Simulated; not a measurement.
All-electron atom: the thorium ion Th2.75+ in [Rn] 5f(up 0.5, down 0.5) 6d(up 0.25, down 0) (fractional occupations, a model configuration). Calculated with a radial shooting solver on a logarithmic mesh with Libxc functionals: scalar-relativistic Kohn-Sham, r2SCAN, spin-polarised, spherical densities, finite nucleus; meta-GGA in the generalised Kohn-Sham scheme; Fermi nuclear charge, rms radius 5.7848 fm.

Local quantities along the radius. ELF = 1/(1 + alpha^2) is the electron localisation function; alpha = (tau - tau_W)/tau_unif compares the Pauli kinetic energy density with that of the uniform gas (summed over spins). tau is taken from the large components.

```
   r/bohr * ELF (the largest magnitude, 0.999, reaches the edge; | marks zero)
 0.001623 |                                                      *
 0.001889 |                                                      *
 0.002199 |                                                      *
 0.002581 |                                                      *
 0.003005 |                                                      *
 0.003498 |                                                      *
 0.004072 |                                                      *
 0.004741 |                                                      *
 0.005519 |                                                     *
 0.006477 |                                                     *
  0.00754 |                                                    *
 0.008778 |                                                  *
  0.01022 |                                              *
   0.0119 |                                        *
  0.01385 |                               *
  0.01612 |                      *
  0.01892 |                  *
  0.02203 |                  *
  0.02564 |                       *
  0.02985 |                              *
  0.03475 |                                     *
  0.04046 |                                        *
  0.04748 |                                       *
  0.05527 |                                 *
  0.06434 |                        *
  0.07491 |                  *
   0.0872 |                     *
   0.1015 |                             *
   0.1191 |                                     *
   0.1387 |                                     *
   0.1615 |                              *
    0.188 |                   *
   0.2188 |                *
   0.2547 |                          *
   0.2989 |                                    *
    0.348 |                                      *
   0.4051 |                                 *
   0.4716 |                     *
   0.5491 |                *
   0.6392 |                        *
   0.7441 |                                  *
   0.8733 |                                  *
    1.017 |                          *
    1.183 |                   *
    1.378 |                     *
    1.604 |                              *
    1.867 |                                     *
    2.191 |                                    *
    2.551 |                            *
     2.97 |             *
    3.457 |  *
    4.025 |*
    4.685 *
    5.498 *
    6.401 *
    7.452 *
```

On this mesh the ELF has minima near r = 0.019, 0.075, 0.22, 0.55, 1.2 bohr, which separate the shells, and maxima near 0.040 (0.74), 0.14 (0.70), 0.35 (0.71), 0.74 (0.63), 1.9 (0.68).

Run time: the calculation behind this needed 0.38 s (wall time) on one thread of Arm Neoverse N1. The host was shared with other jobs.
